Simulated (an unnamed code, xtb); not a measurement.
One start relaxed at several levels (xtb for GFN2-xTB, else the unnamed code in def2-TZVP; the unnamed code runs restricted): C2H11NSi2 (intended: SMILES C[SiH2]NC[SiH3]), positions of C1 and Si5 exchanged.

```xyz
16

C      0.2949     2.0133    -1.4528
Si     0.2717    -0.6225     1.0288
N     -0.3870    -0.5875    -0.6484
C      0.4938     0.1411    -1.5695
Si    -0.7871    -1.7402     2.0830
H     -0.3831    -1.7652     3.1158
H     -0.7802    -2.7646     1.6576
H     -1.8269    -1.3539     2.1014
H      0.2577     0.7299     1.6043
H      1.6487    -1.1383     1.0113
H     -1.3311    -0.1382    -0.6260
H      1.5593    -0.1357    -1.4132
H      0.2316    -0.1511    -2.6074
H      1.1115     2.6519    -2.4953
H     -1.1171     2.3708    -1.6529
H      0.7431     2.4897    -0.1365
```
Charge 0, spin multiplicity 1.

Bonds are judged by distance (1.2 times the sum of covalent radii, 1.32 for bridging hydrogen, 1.5 where pieces are held stiffly; atoms across a flat four-ring of two O, N, S or halogen bridges, and doubly bridged s-block atoms, are not joined).

```json
[
 {"level": "GFN2-xTB", "first stationary point": "minimum", "lowering from it (kcal/mol)": "0.0", "final structure": "CCN[SiH2][SiH3]", "point group": "C1", "C–C bonds (Å)": "1.527", "C–N bonds (Å)": "1.442", "N–Si bonds (Å)": "1.721", "lowest mode (cm⁻¹)": "22", "rough cost (core-s, shared machine)": "-"},
 {"level": "PBE", "first stationary point": "minimum", "lowering from it (kcal/mol)": "0.0", "final structure": "CCN[SiH2][SiH3]", "point group": "C1", "C–C bonds (Å)": "1.530", "C–N bonds (Å)": "1.463", "N–Si bonds (Å)": "1.736", "lowest mode (cm⁻¹)": "40", "rough cost (core-s, shared machine)": "500"},
 {"level": "PBE0", "first stationary point": "minimum", "lowering from it (kcal/mol)": "0.0", "final structure": "CCN[SiH2][SiH3]", "point group": "C1", "C–C bonds (Å)": "___", "C–N bonds (Å)": "___", "N–Si bonds (Å)": "___", "lowest mode (cm⁻¹)": "38", "rough cost (core-s, shared machine)": "800"}
]
```

Estimate the withheld PBE0 entries.


- PBE0, C–C bonds (Å): 1.520
- PBE0, C–N bonds (Å): 1.452
- PBE0, N–Si bonds (Å): 1.720

GFN2-xTB: Another start of this set ends 17.4 kcal/mol lower at this level (C[SiH2]N[SiH2]C; C1).
PBE: Another start of this set ends 38.0 kcal/mol lower at this level (C[SiH2]N[SiH2]C; C1).
PBE0: Another start of this set ends 39.9 kcal/mol lower at this level (C[SiH2]N[SiH2]C; C1).
